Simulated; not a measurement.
B2C2 (the lowest singlet isomer of a short search) was relaxed with PBE0-D4 (def2-TZVP) in these states: neutral quintet, neutral triplet. The geometries follow in no particular order.

A:

| atom | x (Å) | y (Å) | z (Å) |
| --- | --- | --- | --- |
| B1 | 0.509 | 0.540 | -0.901 |
| B2 | -0.116 | -0.796 | 0.846 |
| C3 | -0.616 | -0.399 | -0.525 |
| C4 | 0.223 | 0.655 | 0.580 |

B:

Cartesian coordinates in Å:
```
B -0.650 -0.404 -1.020
B 0.650 0.404 1.020
C 0.578 -0.413 -0.205
C -0.578 0.413 0.205
```

Q: Judge from the bond lengths which geometry belongs to which state (an estimate).

A: A is the neutral quintet (C3–C4 1.743 Å, B2–C3 1.513 Å, B1–C4 1.513 Å); B is the neutral triplet (C3–C4 1.479 Å, B2–C3 1.474 Å, B1–C4 1.474 Å).

At PBE0-D4/def2-TZVP a triplet lies 3.14 eV below the neutral quintet. These are the stationary points nearest to one start from a short search; other shapes may lie lower in each state.

Time and hardware: of two timed runs behind this (PBE0-D4/def2-TZVP relaxation; inputs of 4 atoms), the shorter took 4.4 s of wall time and the longer 11 s, on 4 threads of Arm Neoverse V1. The hosts were shared, so the times are rough. The program was a development build.
